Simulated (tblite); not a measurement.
CH14GeNPSi3.
Z-matrix (Å and degrees, GFN2-xTB geometry), rows numbered from 1:
```
Si
C   1  1.9021
Ge  2  1.9675  1  112.94
N   3  1.8404  2  110.21  1   -56.37
Si  4  1.7371  3  117.99  2   -68.42
Si  4  1.7279  3  118.40  2    97.35
P   6  2.2352  4  109.90  3  -130.57
H   1  1.4681  2  109.08  3   -63.43
H   1  1.4641  2  110.80  3    58.56
H   1  1.4691  2  107.39  3   178.71
H   2  1.0905  1  109.76  3  -120.47
H   2  1.0898  1  110.19  3   121.82
H   3  1.5158  2  112.40  1  -174.39
H   3  1.5096  2  113.96  1    62.21
H   5  1.4640  4  106.48  3   -23.52
H   5  1.4645  4  107.35  3  -142.69
H   5  1.4676  4  110.32  3    96.22
H   6  1.4681  4  110.27  3   -13.43
H   6  1.4729  4  107.65  3   105.41
H   7  1.3812  6   95.09  4   -82.33
H   7  1.3815  6   93.52  4  -175.00
```

Computed values, GFN2-xTB/tblite, gas phase, harmonic and unscaled. Errors from tens to a few hundred cm⁻¹ against measured bands are possible. Modes of hydrogen on germanium, phosphorus and silicon can be 10 to 20 % off. One conformer, not necessarily the lowest.

Harmonic wavenumbers (cm⁻¹): 27.9, 39.6, 60.6, 69.9, 92.2, 110.9, 114.5, 127.6, 143.8, 170.3, 186.0, 228.5, 386.9, 425.3, 431.2, 481.0, 492.8, 497.1, 574.5, 577.7, 590.9, 613.1, 627.1, 665.7, 671.2, 693.1, 713.5, 728.8, 755.2, 761.4, 773.0, 777.0, 779.7, 789.6, 793.8, 805.6, 829.1, 858.7, 986.2, 1007.0, 1086.7, 1147.5, 1421.6, 1861.3, 1944.7, 2152.3, 2192.9, 2205.9, 2221.2, 2222.9, 2238.3, 2238.8, 2252.9, 2315.3, 2400.4, 2959.6, 2968.4.

A = 990.8, B = 604.4, C = 485.6 MHz; mass 228.938 u (most abundant isotopes); point group C1, symmetry number 1.

Zero-point energy?

½Σν̃ = 28144 cm⁻¹ = 336.68 kJ/mol.

What is S at 500 K and 1 bar for an ideal gas of classical rigid rotors and harmonic oscillators?

Translation 187.37, rotation 137.74, vibration 350.21: S = 675.3 J/(mol K).

And Cp and H(500 K) − H(0)?

Cp = 319.44 J/(mol K), of which vibrations give 286.18 (their classical limit is 57 R = 473.9); H(500 K) − H(0) = 99.67 kJ/mol without the zero-point energy, 83.04 from vibrations.

Which modes carry the vibrational entropy at 500 K?

27.9 cm⁻¹: 29.29; 39.6 cm⁻¹: 26.38; 60.6 cm⁻¹: 22.85; 69.9 cm⁻¹: 21.66; 92.2 cm⁻¹: 19.37; 110.9 cm⁻¹: 17.85 J/(mol K); the other 51 give 212.82 together.

Blend soft modes into free rotors: weight 1/[1 + (100 cm⁻¹/ν̃)⁴] for the oscillator and the rest for a rotor with moment μB/(μ + B), μ = h/(8π²ν), B = 10⁻⁴⁴ kg m². What vibrational entropy results?

313.32 J/(mol K) in place of 350.21, which changes −T·S at 500 K by +18.44 kJ/mol.

What must be added to the electronic energy to get the Gibbs energy at 500 K and 1 bar?

ZPE + [H(500 K) − H(0)] − T·S = 336.68 + 99.67 − 337.66 = 98.69 kJ/mol.

How do the functions run with temperature in this model?

```json
{"T (K)": "150", "S (J/(mol K))": "403.0", "Cp (J/(mol K))": "144.3", "H − H(0) (kJ/mol)": "14.23", "G − H(0) (kJ/mol)": "-46.22", "ln q(vib)": "6.77"}
{"T (K)": "250", "S (J/(mol K))": "491.9", "Cp (J/(mol K))": "209.2", "H − H(0) (kJ/mol)": "31.91", "G − H(0) (kJ/mol)": "-91.06", "ln q(vib)": "11.48"}
{"T (K)": "298.15", "S (J/(mol K))": "531.2", "Cp (J/(mol K))": "237.3", "H − H(0) (kJ/mol)": "42.67", "G − H(0) (kJ/mol)": "-115.69", "ln q(vib)": "13.64"}
{"T (K)": "400", "S (J/(mol K))": "607.9", "Cp (J/(mol K))": "284.7", "H − H(0) (kJ/mol)": "69.38", "G − H(0) (kJ/mol)": "-173.77", "ln q(vib)": "18.04"}
{"T (K)": "600", "S (J/(mol K))": "736.1", "Cp (J/(mol K))": "346.9", "H − H(0) (kJ/mol)": "133.03", "G − H(0) (kJ/mol)": "-308.61", "ln q(vib)": "26.03"}
{"T (K)": "900", "S (J/(mol K))": "888.6", "Cp (J/(mol K))": "404.0", "H − H(0) (kJ/mol)": "246.43", "G − H(0) (kJ/mol)": "-553.27", "ln q(vib)": "36.48"}
```

q(vib) and H(0) count from the zero-point level.

Hindered rotation and anharmonicity are outside this model. Other conformers, if any are populated, would add a mixing term that is left out. The structure is chiral; the term R ln 2 for an equal mix with its mirror image is left out.
